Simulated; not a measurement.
# Energy profile

The step: CH₅ClOSi ([CH3][O][SiH2][Cl]) → SiHCl ([SiH][Cl]) + CH₄O ([CH3][OH]) (still joined by a long Si–O bond); bonds formed: O2–H4; bonds broken: Si1–H4; bonds weakened to dative contacts: Si1–O2 (atoms numbered as in the saddle structure below).

```json
{"atom": "Si1", "x (Å)": "-0.9140", "y (Å)": "1.2992", "z (Å)": "0.2627"}
{"atom": "O2", "x (Å)": "0.1125", "y (Å)": "0.1561", "z (Å)": "-0.7316"}
{"atom": "C3", "x (Å)": "0.8795", "y (Å)": "-0.8968", "z (Å)": "-0.1491"}
{"atom": "H4", "x (Å)": "0.4459", "y (Å)": "1.3652", "z (Å)": "-0.6591"}
{"atom": "H5", "x (Å)": "-0.8586", "y (Å)": "0.6282", "z (Å)": "1.6045"}
{"atom": "Cl6", "x (Å)": "-2.8714", "y (Å)": "0.9534", "z (Å)": "-0.3207"}
{"atom": "H7", "x (Å)": "1.4192", "y (Å)": "-1.4162", "z (Å)": "-0.9413"}
{"atom": "H8", "x (Å)": "1.5920", "y (Å)": "-0.5049", "z (Å)": "0.5812"}
{"atom": "H9", "x (Å)": "0.1951", "y (Å)": "-1.5842", "z (Å)": "0.3533"}
```

Electronic energies by CCSD(T) at an estimated basis limit (MP2 extrapolated from triple and quadruple zeta, plus CCSD(T) − MP2 in triple zeta), on PBE0-D4/def2-TZVP structures; CH₅ClOSi, closed shell; no counterpoise correction. Basis: def2-TZVPP and def2-QZVPP; cores frozen in the correlated methods. Extrapolation: Hartree–Fock as exp(−7.88 √X), correlation as X^−2.97.

Question: Give the profile in kJ/mol, counted from the start structure. (To be estimated.)

Answer: The calculation gives:
| point | kJ/mol |
| --- | --- |
| start structure | 0.0 |
| saddle | 334.6 |
| end structure | 226.5 |
| separated: SiHCl (linked as [SiH][Cl]; Si1, H5, Cl6; singlet) + CH₄O (linked as [CH3][OH]; O2, C3, H4, H7, H8, H9; singlet) | 302.0 |

T1 diagnostic: at most 0.014. The restricted Hartree–Fock reference is unstable towards an unrestricted one at one or more of these structures.

Losses and insertions of silylenes and their heavier kin drive the gas-phase chemistry of silicon and germanium vapour deposition.

For scale, one of the runs: CCSD(T)/def2-TZVPP, 216 basis functions, launched by `dft run in.yaml --threads 4 --pin off --events-out ev --progress --plain --max-ram 9574MiB`. Hardware: 4 CPU threads of an Arm Neoverse V2, shared host. Wall time 42 s; peak host memory 3.1 GiB.
